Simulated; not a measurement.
**A geometry optimisation of C3H6OZn with PBE-D3(BJ)/def2-SVP**

The starting geometry of this gas-phase singlet was optimised with GFN2-xTB.

```yaml
atoms:
  - { symbol: C, position_ang: [-0.8157, 1.1000, -1.0504] }
  - { symbol: C, position_ang: [0.0732, 0.5404, -2.1398] }
  - { symbol: C, position_ang: [1.4581, 0.4572, -1.9353] }
  - { symbol: O, position_ang: [2.2320, -0.0140, -2.8175] }
  - { symbol: Zn, position_ang: [0.6828, -1.2597, -3.1135] }
  - { symbol: H, position_ang: [-0.7029, 2.1836, -0.9722] }
  - { symbol: H, position_ang: [-1.8617, 0.8887, -1.2610] }
  - { symbol: H, position_ang: [-0.5684, 0.6615, -0.0858] }
  - { symbol: H, position_ang: [-0.1641, 0.9498, -3.1281] }
  - { symbol: H, position_ang: [0.9195, -2.6818, -3.4180] }
  - { symbol: H, position_ang: [1.8958, 0.7597, -0.9742] }
```

Task: Predict what becomes of its bonds when it is optimised with PBE-D3(BJ)/def2-SVP.

Result: A bond breaks, giving a structure given below by its coordinates. Distances that change by over a tenth: C3–Zn5 (2.22 → 2.51 Å). Contacts that open: O4–Zn5 (2.01 → 2.53 Å).

The energy falls by 0.29 eV over 22 steps:

| step | E − E(last) (eV) |
| --- | --- |
| 1 | 0.295 |
| 3 | 0.057 |
| 6 | 0.032 |
| 8 | 0.027 |
| 10 | 0.022 |
| 13 | 0.008 |
| 15 | 0.002 |
| 17 | 0.001 |
| 20 | 0.000 |
| 22 | 0.000 |

Final geometry (Å):

```yaml
atoms:
  - { symbol: C, position_ang: [-0.7914, 0.9771, -1.1028] }
  - { symbol: C, position_ang: [0.1764, 0.5263, -2.1868] }
  - { symbol: C, position_ang: [1.6240, 0.6272, -1.9309] }
  - { symbol: O, position_ang: [2.4602, 0.1131, -2.6895] }
  - { symbol: Zn, position_ang: [0.4055, -1.3361, -2.9228] }
  - { symbol: H, position_ang: [-0.7403, 2.0721, -0.9137] }
  - { symbol: H, position_ang: [-1.8396, 0.7456, -1.3765] }
  - { symbol: H, position_ang: [-0.5920, 0.4675, -0.1378] }
  - { symbol: H, position_ang: [-0.0218, 1.0207, -3.1676] }
  - { symbol: H, position_ang: [0.4998, -2.7736, -3.4826] }
  - { symbol: H, position_ang: [1.9678, 1.1452, -0.9849] }
```

No frequencies were run, so the end isn't proven a minimum. Run with an electronic-structure code, 44 s on 2 threads of Arm Neoverse V1, with other jobs on the host.
